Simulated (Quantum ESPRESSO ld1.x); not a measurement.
Species: Fr82+. Configuration: [He] 2s2 2p1 (the NIST ground configuration). Method: non-relativistic Kohn-Sham, LDA (Slater exchange, VWN5 correlation), spin-unpolarised, spherical densities, point nucleus; relativity is left out, which matters for an element this heavy; computed with ld1.x of Quantum ESPRESSO 7.5.

Normalised radial functions P(r) = r R(r), r in bohr:

| r | 1s | 2s | 2p |
|---|---|---|---|
| 0.001026 | 1.5153 | 0.5253 | 0.0139 |
| 0.00113 | 1.6530 | 0.5729 | 0.0167 |
| 0.001233 | 1.7888 | 0.6198 | 0.0198 |
| 0.001358 | 1.9479 | 0.6747 | 0.0239 |
| 0.001495 | 2.1188 | 0.7336 | 0.0288 |
| 0.001645 | 2.3020 | 0.7967 | 0.0347 |
| 0.001811 | 2.4976 | 0.8639 | 0.0417 |
| 0.001993 | 2.7060 | 0.9353 | 0.0501 |
| 0.002194 | 2.9271 | 1.0109 | 0.0602 |
| 0.002415 | 3.1607 | 1.0904 | 0.0723 |
| 0.002659 | 3.4063 | 1.1737 | 0.0867 |
| 0.002927 | 3.6632 | 1.2602 | 0.1038 |
| 0.003221 | 3.9303 | 1.3495 | 0.1242 |
| 0.003546 | 4.2060 | 1.4407 | 0.1483 |
| 0.003903 | 4.4882 | 1.5328 | 0.1770 |
| 0.004297 | 4.7745 | 1.6247 | 0.2108 |
| 0.00473 | 5.0615 | 1.7147 | 0.2507 |
| 0.005206 | 5.3456 | 1.8008 | 0.2976 |
| 0.005685 | 5.5995 | 1.8745 | 0.3475 |
| 0.006258 | 5.8647 | 1.9466 | 0.4108 |
| 0.006888 | 6.1117 | 2.0070 | 0.4844 |
| 0.007583 | 6.3342 | 2.0521 | 0.5695 |
| 0.008347 | 6.5252 | 2.0779 | 0.6677 |
| 0.009188 | 6.6774 | 2.0802 | 0.7802 |
| 0.01011 | 6.7832 | 2.0540 | 0.9083 |
| 0.01113 | 6.8354 | 1.9944 | 1.0533 |
| 0.01225 | 6.8272 | 1.8965 | 1.2161 |
| 0.01349 | 6.7528 | 1.7553 | 1.3973 |
| 0.01485 | 6.6079 | 1.5665 | 1.5969 |
| 0.01634 | 6.3902 | 1.3263 | 1.8145 |
| 0.01799 | 6.0999 | 1.0326 | 2.0486 |
| 0.0198 | 5.7401 | 0.6847 | 2.2967 |
| 0.0218 | 5.3174 | 0.2843 | 2.5549 |
| 0.024 | 4.8413 | -0.1642 | 2.8180 |
| 0.0262 | 4.3689 | -0.6109 | 3.0578 |
| 0.02884 | 3.8289 | -1.1266 | 3.3101 |
| 0.03175 | 3.2798 | -1.6573 | 3.5433 |
| 0.03495 | 2.7397 | -2.1847 | 3.7464 |
| 0.03847 | 2.2262 | -2.6873 | 3.9077 |
| 0.04234 | 1.7547 | -3.1414 | 4.0157 |
| 0.04661 | 1.3375 | -3.5229 | 4.0595 |
| 0.05131 | 0.9826 | -3.8091 | 4.0303 |
| 0.05648 | 0.6933 | -3.9811 | 3.9227 |
| 0.06217 | 0.4678 | -4.0260 | 3.7355 |
| 0.06843 | 0.3005 | -3.9394 | 3.4727 |
| 0.07533 | 0.1829 | -3.7267 | 3.1441 |
| 0.08292 | 0.1049 | -3.4035 | 2.7650 |
| 0.09127 | 0.0563 | -2.9949 | 2.3550 |
| 0.1005 | 0.0282 | -2.5329 | 1.9363 |
| 0.1106 | 0.0130 | -2.0529 | 1.5315 |
| 0.1208 | 0.0059 | -1.6264 | 1.1899 |
| 0.1329 | 0.0023 | -1.2028 | 0.8640 |
| 0.1463 | 0.0008 | -0.8429 | 0.5960 |
| 0.1611 | 0.0002 | -0.5569 | 0.3885 |
| 0.1773 | 0.0001 | -0.3451 | 0.2381 |
| 0.1952 | 0.0000 | -0.1993 | 0.1362 |
| 0.2148 | 0.0000 | -0.1066 | 0.0723 |
| 0.2365 | 0.0000 | -0.0524 | 0.0353 |

1s: eigenvalue -99390 eV, 0 radial nodes, <r> = 0.0174 bohr, 90 % of the charge inside 0.0308 bohr. 2s: eigenvalue -23969 eV, 1 radial node at r = 0.0232 bohr, <r> = 0.0704 bohr, 90 % of the charge inside 0.107 bohr. 2p: eigenvalue -23741 eV, 0 radial nodes, <r> = 0.0591 bohr, 90 % of the charge inside 0.0946 bohr.

The calculation behind this needed 1.1 s (wall time) on one thread (processor not recorded).
